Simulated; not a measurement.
The calcium ion Ca+, 19 electrons, occupied as [Ar] 4f1 (not the ground configuration).

Method: scalar-relativistic Kohn-Sham, revPBE, spin-unpolarised, spherical densities, finite nucleus; Fermi nuclear charge, rms radius 3.4776 fm; computed with a radial shooting solver on a logarithmic mesh with Libxc functionals.

Energy parts (Ry):
| part | energy |
|---|---|
| total | -1359.82598 |
| kinetic | 1369.11006 |
| electron-nucleus | -3213.64187 |
| Hartree | 556.40709 |
| exchange-correlation | -71.70125 |

Orbitals (lengths in bohr, moments of r in powers of bohr; r(max) is where P^2 peaks; r(90%) holds 90 % of the orbital's charge):
orbital,occ.,eigenvalue (Ry),r(max),r(90%),<r^2>
1s,2,-291.2002,0.05027,0.137,0.007940
2s,2,-31.34338,0.2998,0.567,0.1570
2p,6,-25.47965,0.2467,0.540,0.1328
3s,2,-4.32102,0.9935,1.72,1.527
3p,6,-2.90885,1.047,1.93,1.859
4f,1,-0.18395,8.154,12.5,85.05

The highest occupied level is 4f at -2.503 eV. The electron density at the nucleus is 6193 e/bohr^3 (large components only).

Time and hardware: the run behind this took 0.12 s on one thread (processor not recorded).
